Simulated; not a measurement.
Reaction (substitution at a C–Br bond): `CC(=O)Br` + `C=CCO` → `C=CCOC(C)=O` + HBr

Program: an electronic-structure code. Geometries: PBE0-D4/def2-TZVP. ΔE: electronic, gas phase. CCSD(T)/CBS is the MP2 limit (def2-TZVPP, def2-QZVPP) plus CCSD(T) − MP2 in def2-TZVPP, frozen cores. DFT in def2-TZVPP. B3LYP here is the variant with VWN-RPA as its local correlation; programs differ in this. For Br outer-core shells are correlated without core-valence functions, which leaves a few kJ/mol of doubt a bond. Scalar relativity is left out up to krypton. One conformer a species, not always the lowest.

| level | ΔE (kcal/mol) | difference from CCSD(T)/CBS |
| --- | --- | --- |
| r2SCAN-D4 | -10.0 | 1.1 |
| B3LYP-D4 | -10.2 | 0.9 |
| ωB97X-V | -13.1 | -2.0 |
| ωB97M-V | -12.2 | -1.1 |
| PBE | -7.6 | 3.5 |
| r2SCAN | -9.7 | 1.4 |
| CCSD(T)/def2-TZVPP | -12.0 | -0.9 |
| HF/def2-QZVPP | -15.3 | -4.2 |
| HF/CBS(def2) | -15.3 | -4.2 |
| CCSD/CBS(def2) | -11.8 | -0.7 |
| CCSD(T)/CBS | -11.1 | 0 |

Largest T1 diagnostic among the species: 0.014.

In def2-TZVPP, CCSD(T) changes the Hartree–Fock value by +3.4 kcal/mol (the triples alone add +0.7 kcal/mol) and MP2 changes it by +4.9 kcal/mol. The D4 term adds −0.7 kcal/mol with B3LYP and −0.6 kcal/mol with PBE0; it sums over pairs of atoms, weighted by their polarisabilities, and B3LYP, whose exchange is more repulsive, gets the larger term.

CCSD(T)/CBS has its own doubt, a few kJ/mol and more with outer-core shells, so smaller differences from it don't rank the levels.

Wall-clock times of runs on species here (2 to 15 atoms): PBE0-D4/def2-TZVPP single point (4 runs), 0.5 to 2.1 s each on 2 to 4 threads, plus one NVIDIA H100 GPU for one of the runs; PBE0-D4/def2-TZVP vibrational analysis (3 runs), 3.5 to 60 s each on 2 to 4 threads. They ran on various AMD EPYC, Arm Neoverse and Intel Xeon processors. The hosts and some GPUs were shared, and the program was a development build.
